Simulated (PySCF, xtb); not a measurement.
Ga(H)(OH)2(SH2) (GaH5O2S), SMILES S.[OH][GaH][OH] (of its parts, which are bonded in the computed structure), neutral, multiplicity 1. One conformer was computed; it need not be the lowest.

Harmonic wavenumbers (cm⁻¹) from GFN2-xTB (xtb) at its own minimum, in rising order: 77, 123, 162, 180, 188, 270, 282, 392, 412, 438, 467, 490, 542, 570, 603, 1112, 1841, 2413, 2431, 3700, 3716.

Problem. What does PySCF 2.14.0 with PBE-D3(BJ)/def2-SVP give at its own minimum? (Estimate from the structure and the level; the computed values follow.)

Solution. 80, 100, 178, 192, 274, 294, 405, 431, 520, 548, 596, 651, 703, 789, 815, 1184, 1960, 2045, 2618, 3717, 3743. Paired by order, the mean absolute difference is 106 cm⁻¹ and the zero-point energies are 29.2 and 31.2 kcal/mol.
